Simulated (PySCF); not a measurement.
A side-by-side comparison of computed properties.

First species: acetyl cyanide, C3H3NO.
Structure used (PBE0-D3(BJ)/def2-SVP), in Å, numbered top down from 1:
```xyz
8
C3H3NO angstrom
C     -0.9464    0.0713    0.1410
C      0.4789    0.4864   -0.0470
O      0.8834    1.6172   -0.0293
C      1.4320   -0.6283   -0.2697
N      2.1801   -1.4945   -0.4444
H     -1.0304   -0.5825    1.0240
H     -1.2857   -0.5176   -0.7259
H     -1.5735    0.9623    0.2677
```

Second species: C6H9F3.
InChI=1S/C6H9F3/c1-3-5(4-2)6(7,8)9/h3,5H,1,4H2,2H3/t5-/m1/s1

Levels: CAM-B3LYP/def2-SVPD for dipole moment, HOMO energy, LUMO energy, HOMO–LUMO gap, static isotropic polarisability and electronic spatial extent ⟨r²⟩ about the centre of nuclear charge; TDDFT CAM-B3LYP/def2-SVPD for lowest singlet excitation; PBE0-D3(BJ)/def2-SVP for rotational constant A and rotational constant C. Geometries: PBE0-D3(BJ)/def2-SVP. All species are isolated and taken at one optimised geometry, non-relativistic unless stated; the electronic structure was computed with PySCF and density fitting.

Dipoles, sizes and rotational constants follow the conformer. The torsions of the flexible species, by atom-mapped SMILES:
- `[CH2:1]=[CH:2][C@H:3]([CH2:4][CH3:5])[C:6]([F:7])([F:8])[F:9]`: C1–C2–C3–C4 -114°, C2–C3–C4–C5 64°, C2–C3–C6–F7 63°

```tsv
property	column X	column Y
dipole moment	3.63 D	2.48 D
HOMO energy	-10.41 eV	-9.34 eV
LUMO energy	-1.45 eV	0.88 eV
HOMO–LUMO gap	8.96 eV	10.22 eV
lowest singlet excitation	4.10 eV	7.46 eV
static isotropic polarisability	42.8 au	75.3 au
electronic spatial extent ⟨r²⟩ about the centre of nuclear charge	400 bohr²	1266 bohr²
rotational constant A	10.254 GHz	2.040 GHz
rotational constant C	3.012 GHz	0.966 GHz
```

(1) Which column belongs to which species?

(2) How does each property change from the first species to the second?

Answers

(1) Column X is the first species and column Y the second. The first has 8 atoms and 36 electrons, the second 18 and 72.

(2) dipole moment -1.15 D; HOMO energy +1.07 eV; LUMO energy +2.33 eV; HOMO–LUMO gap +1.26 eV; lowest singlet excitation +3.36 eV; static isotropic polarisability +32.5 au; electronic spatial extent ⟨r²⟩ about the centre of nuclear charge +866 bohr²; rotational constant A -8.214 GHz; rotational constant C -2.046 GHz.

On the first: S1 lies 4.86 eV below the HOMO–LUMO gap; its leading configuration is HOMO→LUMO, weight 0.97. The dipole matches unit charges of opposite sign 0.75 Å apart (1 e·Å = 4.8032 D).

On the second: The dipole equals about 8.3 × 10⁻³⁰ C·m (1 D = 3.33564 × 10⁻³⁰ C·m). The polarisability is 11.16 Å³ as a volume (1 au = 0.148185 Å³), or 1.05 au for each of the 72 electrons.

Wall-clock times with 8 to 18 atoms in the input: PBE0-D3(BJ)/def2-SVP geometry optimisation (2 runs), 29 to 74 s each; TDDFT CAM-B3LYP/def2-SVPD (2 runs), 47 to 73 s each. They ran on one thread of Arm Neoverse N1 (where recorded). The times give a sense of scale, and aren't a controlled comparison. Some hosts were shared with other jobs.
